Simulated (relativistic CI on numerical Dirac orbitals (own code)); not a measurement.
**Level scheme of Lv¹⁰⁶⁺**

Calculated at this level of theory: Dirac-Coulomb-Breit CI, separate exchange-only KLI orbitals for each configuration, model QED, unscaled Slater integrals (own radial code, finite nucleus).

CI space (outside the closed core 1s2): 2s²2p⁶, 2s²2p⁵3s, 2s²2p⁵3p, 2s²2p⁵3d, 2s2p⁶3s, 2s²2p⁵4s, 2s²2p⁵4p, 2s²2p⁴3s², 2s2p⁶3p, 2s²2p⁵4d, 2s²2p⁵4f, 2s²2p⁴3s3p, 2s2p⁶3d, 2s²2p⁵5s, 2s²2p⁴3s3d, 2s²2p⁵5p, 2s²2p⁴3p², 2s²2p⁵5d, 2s²2p⁵5f, 2s²2p⁵5g, 2s²2p⁴3p3d, 2s²2p⁴3d², 2s2p⁵3s², 2s2p⁶4s, 2s2p⁵3s3p, 2s2p⁶4p, 2s2p⁶4d, 2s2p⁶4f, 2s2p⁵3s3d, 2s2p⁵3p², 2s2p⁵3p3d, 2s2p⁶5s, 2s2p⁶5p, 2s2p⁶5d, 2s2p⁶5f, 2s2p⁶5g. Levels of other configurations are missing.

| No. | Configuration | Term | J | E (eV) | % | jj configuration (%) |
| --- | --- | --- | --- | --- | --- | --- |
| 1 | 2s²2p⁶ | ¹S | 0 | 0.0 | 100 | closed (100) |
| 2 | 2s²2p⁵3s | ³P° | 2 | 19214.9 | 100 | 2p3/2^3 3s (100) |
| 3 | 2s²2p⁵3s | ¹P° | 1 | 19233.6 | 67 | 2p3/2^3 3s (100) |
| 4 | 2s²2p⁵3p | ³D | 2 | 19491.6 | 50 | 2p3/2^3 3p1/2 (100) |
| 5 | 2s²2p⁵3p | ³P | 1 | 19495.2 | 50 | 2p3/2^3 3p1/2 (100) |
| 6 | 2s²2p⁵3p | ³D | 3 | 23321.8 | 100 | 2p3/2^3 3p3/2 (100) |
| 7 | 2s²2p⁵3p | ¹P | 1 | 23324.9 | 56 | 2p3/2^3 3p3/2 (100) |
| 8 | 2s²2p⁵3p | ³P | 2 | 23349.7 | 67 | 2p3/2^3 3p3/2 (100) |
| 9 | 2s²2p⁵3p | ¹S | 0 | 23463.3 | 66 | 2p3/2^3 3p3/2 (100) |
| 10 | 2s²2p⁵3d | ³P° | 0 | 23608.3 | 100 | 2p3/2^3 3d3/2 (100) |
| 11 | 2s²2p⁵3d | ³F° | 3 | 23611.0 | 53 | 2p3/2^3 3d3/2 (100) |
| 12 | 2s²2p⁵3d | ³P° | 1 | 23620.9 | 57 | 2p3/2^3 3d3/2 (100) |
| 13 | 2s²2p⁵3d | ³D° | 2 | 23634.2 | 54 | 2p3/2^3 3d3/2 (100) |
| 14 | 2s²2p⁵3d | ³F° | 4 | 24281.7 | 100 | 2p3/2^3 3d5/2 (100) |
| 15 | 2s²2p⁵3d | ¹D° | 2 | 24298.9 | 47 | 2p3/2^3 3d5/2 (100) |
| 16 | 2s²2p⁵3d | ³D° | 3 | 24315.2 | 71 | 2p3/2^3 3d5/2 (100) |
| 17 | 2s²2p⁵3d | ¹P° | 1 | 24358.8 | 61 | 2p3/2^3 3d5/2 (100) |
| 18 | 2s²2p⁵4s | ³P° | 2 | 29943.7 | 100 | 2p3/2^3 4s (100) |
| 19 | 2s²2p⁵4s | ¹P° | 1 | 29949.7 | 67 | 2p3/2^3 4s (100) |
| 20 | 2s²2p⁵4p | ³D | 2 | 30052.9 | 50 | 2p3/2^3 4p1/2 (100) |
| 21 | 2s²2p⁵4p | ³P | 1 | 30054.5 | 50 | 2p3/2^3 4p1/2 (100) |
| 22 | 2s²2p⁵4p | ³D | 3 | 31610.6 | 100 | 2p3/2^3 4p3/2 (100) |
| 23 | 2s²2p⁵4p | ¹P | 1 | 31611.7 | 56 | 2p3/2^3 4p3/2 (100) |
| 24 | 2s²2p⁵4p | ³P | 2 | 31621.3 | 67 | 2p3/2^3 4p3/2 (100) |
| 25 | 2s²2p⁵4p | ¹S | 0 | 31655.5 | 66 | 2p3/2^3 4p3/2 (100) |
| 26 | 2s²2p⁵4d | ³P° | 0 | 31719.0 | 100 | 2p3/2^3 4d3/2 (100) |
| 27 | 2s²2p⁵4d | ³F° | 3 | 31719.7 | 53 | 2p3/2^3 4d3/2 (100) |
| 28 | 2s²2p⁵4d | ³P° | 1 | 31723.3 | 56 | 2p3/2^3 4d3/2 (100) |
| 29 | 2s²2p⁵4d | ³D° | 2 | 31728.2 | 54 | 2p3/2^3 4d3/2 (100) |
| 30 | 2s²2p⁵4d | ³F° | 4 | 32009.9 | 100 | 2p3/2^3 4d5/2 (100) |
| 31 | 2s²2p⁵4d | ¹D° | 2 | 32016.4 | 47 | 2p3/2^3 4d5/2 (100) |
| 32 | 2s²2p⁵4d | ³D° | 3 | 32022.6 | 71 | 2p3/2^3 4d5/2 (100) |
| 33 | 2s²2p⁵4d | ¹P° | 1 | 32038.3 | 61 | 2p3/2^3 4d5/2 (100) |
| 34 | 2s²2p⁵4f | ³G | 4 | 32060.1 | 53 | 2p3/2^3 4f5/2 (100) |
| 35 | 2s²2p⁵4f | ³D | 1 | 32062.2 | 100 | 2p3/2^3 4f5/2 (100) |
| 36 | 2s²2p⁵4f | ³F | 2 | 32065.8 | 50 | 2p3/2^3 4f5/2 (100) |
| 37 | 2s²2p⁵4f | ³F | 3 | 32067.3 | 50 | 2p3/2^3 4f5/2 (100) |
| 38 | 2s²2p⁵4f | ³G | 5 | 32190.1 | 100 | 2p3/2^3 4f7/2 (100) |
| 39 | 2s²2p⁵4f | ¹D | 2 | 32194.7 | 58 | 2p3/2^3 4f7/2 (100) |
| 40 | 2s²2p⁵4f | ¹F | 3 | 32195.7 | 43 | 2p3/2^3 4f7/2 (100) |
| 41 | 2s²2p⁵4f | ³F | 4 | 32197.0 | 72 | 2p3/2^3 4f7/2 (100) |
| 42 | 2s²2p⁵3s | ³P° | 1 | 32731.3 | 67 | 2p1/2 2p3/2^4 3s (100) |
| 43 | 2s²2p⁵3s | ³P° | 0 | 32731.5 | 100 | 2p1/2 2p3/2^4 3s (100) |
| 44 | 2s²2p⁵3p | ³D | 1 | 32978.2 | 74 | 2p1/2 2p3/2^4 3p1/2 (100) |
| 45 | 2s²2p⁵3p | ³P | 0 | 33119.8 | 65 | 2p1/2 2p3/2^4 3p1/2 (99) |

Energies count from the lowest computed level; ° marks odd parity. Filled j subshells are mostly left out of the jj labels.

The mean weight of the leading LS term, summed over parents, in these 45 levels is 69 %, and that of the leading jj configuration (from the same eigenvectors) 100 %, so jj coupling describes them better and the LS labels are nominal.

At this charge energies of transitions that change n are usually good to better than 1 %, and those within a shell (Δn = 0) to a few per cent.

LS names give the leading component of a level, which can be under half, so a name can repeat, a term be missing and a line seem to break the LS rules.

Timing: the run behind this needed 3.6 s of wall time on one thread (processor not recorded).
